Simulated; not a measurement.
Calculated with an electronic-structure code (gas phase, PBE0-D4/def2-TZVP geometries, no zero-point term in ΔE). CCSD(T)/CBS adds triple-zeta CCSD(T) − MP2 to the extrapolated MP2 energy (def2 sets, frozen cores). For Ge, Se outer-core shells are correlated without core-valence functions, which leaves a few kJ/mol of doubt a bond. Scalar relativity is left out up to krypton. One conformer a species, not always the lowest.

Consider the redistribution: `CBOC=[Se]` + `[CH3][GeH2][CH2]N` → `C[BH][GeH2][CH3]` + `NCOC=[Se]`.

```tsv
species	CCSD(T)/CBS(def2) energy (Eh)
`CBOC=[Se]`	-2579.79950
`[CH3][GeH2][CH2]N`	-2212.32934
`C[BH][GeH2][CH3]`	-2182.41408
`NCOC=[Se]`	-2609.66367
```

(1) Work out ΔE.

Largest T1 diagnostic among the species: 0.017.

Answers

(1) ΔE = (-2182.41408) + (-2609.66367) − (-2579.79950) − (-2212.32934) = 0.05109 Eh = +134.1 kJ/mol.

The D4 term adds +3.3 kJ/mol with B3LYP and +1.7 kJ/mol with PBE0; it sums over pairs of atoms, weighted by their polarisabilities, and B3LYP, whose exchange is more repulsive, gets the larger term. From PBE to PBE0 (25 % exact exchange), in def2-TZVPP and without D4, ΔE moves by +4.7 kJ/mol.

B3LYP here is the variant with VWN-RPA as its local correlation; programs differ in this.

Wall-clock times of runs on species here (10 to 13 atoms): PBE0-D4/def2-TZVPP single point (4 runs), 3.2 to 3.6 s each; PBE0-D4/def2-TZVP relaxation (4 runs), 24 to 78 s each; CCSD(T)/def2-TZVPP single point (4 runs), 2.2 to 5 min each. They ran on 4 threads of Arm Neoverse V1 or Intel Xeon Platinum 8175M. The hosts were shared with other jobs. The program was a development build.
